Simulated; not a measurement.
Results of a calculation; reference values are marked as such.
Neutral roentgenium is in [Rn] 5f14 6d(3/2: 4, 5/2: 5) 7s2. Level of theory: Dirac Kohn-Sham, BLYP, spin-unpolarised, spherical densities, finite nucleus; Fermi nuclear charge, rms radius of each element as measured or else 0.836 A^(1/3) + 0.57 fm (a radial shooting solver on a logarithmic mesh with Libxc functionals). Sub-shells are occupied by j as written (lower j first in brackets). One electron is removed from 7s1/2, 6d3/2, 6p3/2, 6d5/2 in turn, with full relaxation. Which removal costs least, and what does each cost?

Answer. 6d5/2 10.922 eV; 7s1/2 12.788 eV; 6d3/2 13.976 eV; 6p3/2 55.183 eV. The 6d5/2 electron leaves first.

Cost: 5 timed runs behind this needed 0.27 to 0.3 s of wall time each (median 0.27 s), on one thread (processor not recorded).
